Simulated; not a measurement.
Species: Mn2+. Configuration: [Ne] 3p6 3d7 (not the ground configuration).

All-electron calculation, non-relativistic Kohn-Sham, PBE, spin-unpolarised, spherical densities, point nucleus. Program: a radial shooting solver on a logarithmic mesh with Libxc functionals.

Energy parts (eV):
| part | energy |
|---|---|
| total | -31128.893 |
| kinetic | 31104.255 |
| electron-nucleus | -73537.225 |
| Hartree | 12685.248 |
| exchange-correlation | -1381.171 |

Orbitals (lengths in bohr, moments of r in powers of bohr; <r^-3> diverges for s and p1/2):
orbital,occ.,eigenvalue (eV),<r^2>,<r>,<1/r>,<r^-3>
1s,2,-6402.127,0.005080,0.06155,24.52,-
2s,2,-754.9883,0.09398,0.2822,5.227,-
2p,6,-650.8574,0.07550,0.2479,5.177,406.0
3p,6,-74.7212,0.9520,0.8996,1.525,50.14
3d,7,-26.6656,1.552,1.101,1.198,4.488

The highest occupied level is 3d at -26.666 eV. Summed over all electrons, <r^2> = 17.23 bohr^2, which gives a Langevin (diamagnetic) susceptibility term of -13.6 x 10^-6 cm^3/mol. The density falls to 0.001 e/bohr^3 at r = 3.11 bohr.

Timing: the calculation behind this needed 0.06 s (wall time) on one thread of Intel Xeon Platinum 8375C. The host was shared, so the time is rough.
